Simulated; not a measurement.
Results at the PBE0-D4/def2-TZVP geometry: size of the dipole moment (ωB97M-V/def2-TZVPP) 2.88 D; zero-point energy (PBE0-D4/def2-TZVP) 216.9 kJ/mol; LUMO energy (PBE0/def2-TZVPP) 0.92 eV.

Each molecule was computed in one conformer, which needn't be the lowest.

(1) Which molecule gave them?
A. `C#CSCO`
B. `NC(F)OCF`
C. `[CH3][Ge@H]1[O][C@@H]1F`
D. `CNC(O)(F)F`

Results:

(1) D. The others give `C#CSCO`: 1.01, 164.8, -0.31; `NC(F)OCF`: 1.35, 220.1, 1.25; `[CH3][Ge@H]1[O][C@@H]1F`: 3.79, 175.5, -0.73.

Wall-clock times of runs on species here: PBE0-D4/def2-TZVP vibrational analysis (4 runs), 2 to 2.8 min each. They ran on 2 to 4 threads of various Arm Neoverse and Intel Xeon processors (where recorded). Some shared hosts; development build.
